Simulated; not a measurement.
Valence configurations of Fm2+ (all share [Rn]). All-electron calculation, scalar-relativistic Kohn-Sham, BLYP, spin-polarised, spherical densities, finite nucleus; open shells are filled with parallel spins first (spin-orbit coupling, left out, can overturn this in heavy ions); Fermi nuclear charge, rms radius 5.89 fm (estimated from 0.836 A^(1/3) + 0.57 fm). Program: a radial shooting solver on a logarithmic mesh with Libxc functionals. Order these by energy: 5f11 6d1; 5f12; 5f11.5 7s0.5; 5f11.5 6d0.5; 5f11 7p1; 5f11.5 7p0.5; 5f11 7s1; 5f10 7s2.

Answer. From the lowest, in eV above it: 5f12 0.000; 5f11.5 7s0.5 1.921; 5f11.5 6d0.5 3.159; 5f11 7s1 4.773; 5f11.5 7p0.5 4.911; 5f11 6d1 6.903; 5f11 7p1 11.115; 5f10 7s2 14.387. NIST lists [Rn] 5f12 as the ground configuration; this level of theory agrees among the configurations tried. The energies are those of spherical high-spin densities, not of single terms.

Cost: 8 timed runs behind this took 0.33 to 0.35 s of wall time each (median 0.34 s), on one thread (processor not recorded).
